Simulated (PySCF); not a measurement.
A PySCF script (with the pyscf-properties extension) for the NMR shieldings of `C[C@@H]1[SiH2]C[AsH]1`, C$_{3}$H$_{9}$AsSi, on a GFN2-xTB geometry:

```python
import basis_set_exchange as bse
import numpy as np
from pyscf import gto, dft
from pyscf.prop import nmr

atoms = """
C     1.877931    0.278202   -0.217202
C     0.669497   -0.163732    0.596823
Si   -0.686339   -1.075155   -0.402458
C    -1.677223    0.554133   -0.436807
As   -0.564684    1.381628    1.008823
H     2.469412   -0.579308   -0.540455
H     2.523307    0.937197    0.367785
H     1.561021    0.823570   -1.108001
H     1.006287   -0.681255    1.497529
H    -0.255035   -1.589948   -1.709395
H    -1.353519   -2.114409    0.389947
H    -2.740350    0.495715   -0.213855
H    -1.560587    1.109873   -1.367907
H    -1.270398    0.623016    2.113007
"""
names = dict.fromkeys(["C", "Si", "As", "H"], "pcSseg-1")
basis = {el: gto.basis.parse(bse.get_basis(n, elements=[el], fmt="nwchem")) for el, n in names.items()}
mol = gto.M(atom=atoms, basis=basis, charge=0, verbose=0)
mf = dft.RKS(mol, xc="PBE0")
mf.grids.level = 2
mf.grids.alignment = dft.numint.BLKSIZE   # the property module wants whole blocks of grid points
mf.conv_tol = 1e-9
mf.kernel()

calc = nmr.RKS(mf)   # GIAO
C = mf.mo_coeff
Co = C[:, mf.mo_occ > 0]
resp = mf.gen_response(singlet=True, hermi=2)
def vind(x):   # induced exchange potential for any number of trial vectors
    d = np.einsum("pi,xij,qj->xpq", C, 2 * x.reshape(-1, C.shape[1], Co.shape[1]), Co, optimize=True)
    return np.einsum("xpq,pi,qj->xij", resp(d - d.transpose(0, 2, 1)), C, Co, optimize=True).ravel()
mo1, _ = nmr.rhf.solve_mo1(calc, with_cphf=vind)
sigma = calc.kernel(mo1)
for i, s in enumerate(sigma):   # ppm
    print("%2d %-2s %9.2f" % (i, mol.atom_pure_symbol(i), np.trace(s) / 3))
```

Q: What does it print?

A: 
```
 0 C     167.07
 1 C     171.23
 2 Si    362.20
 3 C     191.08
 4 As   1453.58
 5 H      30.16
 6 H      29.97
 7 H      30.01
 8 H      30.14
 9 H      26.37
10 H      26.17
11 H      30.90
12 H      30.53
13 H      26.73
```

These numbers come from an equivalent density-fitted implementation of the same equations, which agrees with the script to about 0.01 ppm for H and up to a few tenths of a ppm for heavy atoms, so last digits may differ.

Relativistic effects, spin–orbit coupling among them, are left out; they matter for As and for the light atoms bonded to it.

Size and cost of the density-fitted run: 161 basis functions, 42 s wall time on 1 thread of an Arm Neoverse N1, shared host; peak memory 0.82 GiB.
